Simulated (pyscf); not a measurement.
Optimised with ωB97X-D3(BJ)/def2-SVPD in PySCF. Correlated levels are frozen-core, on RHF or UHF. ΔMP2 is the change of the MP2 total energy from the triple- to the quadruple-zeta basis.

Problem. Estimate by transition-state theory (the high-pressure limit) the rate constant of `[CH2-][CH2][OH]` → `[CH3][CH2][O-]` (singlet surface; H–O broken, C–H formed) at 1200 K, with CCSD(T)/def2-TZVPPD + ΔMP2(QZVPPD) energies (ideal gas, 1 atm, RRHO with modes under 100 cm⁻¹ raised to 100, one conformer, R ln 2 for rigid chiral ones; no tunnelling).

Solution. The electronic barrier is 15.2 kcal/mol and the thermal terms add +0.8, so ΔG‡ = 16.0 kcal/mol. With k_BT/h = 2.50e+13 s⁻¹ and RT = 2.385 kcal/mol, k = 3.1e+10 s⁻¹, a half-life of 2.3e-11 s through this channel alone. Wigner's tunnelling factor for 1739i cm⁻¹ would be 1.18. A shift of 1 kcal/mol in the barrier changes k by a factor 1.5. On the product side the descent stops at an ethoxide structure that is not its staggered minimum (the only distinct conformer), 3.6 kcal/mol over that minimum and 35.0 kcal/mol under the saddle at ωB97X-D3(BJ). This is the saddle that the search found; another between the same sides may lie lower. The CCSD(T) − MP2 part came from the unnamed code, without density fitting, on the same reference.
